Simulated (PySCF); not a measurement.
From results back to the method.

C3H7NSi2.
SMILES: `N#C/C([SiH3])=C/[SiH3]`

The closed-shell ground state was solved 7 times with PySCF (density fitting, gas phase), always in the pcSseg-1 basis (151 functions), with these functionals: B97-2, BHandHLYP, CAM-B3LYP, HF, KT2, PBE0 and wB97X-D. Geometry: PBE0-D3(BJ)/def2-SVP; no solvent, vibrations or thermal averaging.

| row | total energy (Eh) | HOMO (eV) | LUMO (eV) | dipole (D) |
| --- | --- | --- | --- | --- |
| P | -760.2345 | -7.18 | -3.18 | 3.74 |
| Q | -752.1326 | -8.06 | -2.38 | 3.83 |
| R | -752.0602 | -9.22 | -1.29 | 3.98 |
| S | -752.1005 | -10.11 | -0.61 | 3.91 |
| T | -751.7136 | -8.31 | -2.35 | 3.84 |
| U | -749.8892 | -10.64 | 1.25 | 4.17 |
| V | -752.0940 | -9.54 | -1.19 | 3.88 |

Task: Which functional belongs to which row?

Result: P = KT2, Q = B97-2, R = BHandHLYP, S = wB97X-D, T = PBE0, U = HF, V = CAM-B3LYP. By rising HOMO–LUMO gap: KT2 (GGA) 4.00 eV; B97-2 (global hybrid, 21 % exact exchange) 5.68 eV; PBE0 (global hybrid, 25 % exact exchange) 5.96 eV; BHandHLYP (global hybrid, 50 % exact exchange) 7.93 eV; CAM-B3LYP (range-separated hybrid) 8.35 eV; wB97X-D (range-separated hybrid) 9.50 eV; HF (all exact exchange) 11.89 eV. Total energies of different functionals aren't bounds to one another; each is stationary for its own functional.

Note: wB97X-D ran without an empirical dispersion term, which enters the total energy and its gradient alone.

Wall-clock times with 13 atoms in the input: HF/pcSseg-1 NMR shielding, 7.1 s; BHandHLYP/pcSseg-1 NMR shielding, 13 s; PBE0/pcSseg-1 NMR shielding, 14 s; B97-2/pcSseg-1 NMR shielding, 14 s; wB97X-D/pcSseg-1 NMR shielding, 18 s; CAM-B3LYP/pcSseg-1 NMR shielding, 19 s; KT2/pcSseg-1 NMR shielding, 20 s. They ran on one thread of Arm Neoverse V2. Each time covers all that its run computed. The hosts were shared, so the times are rough.
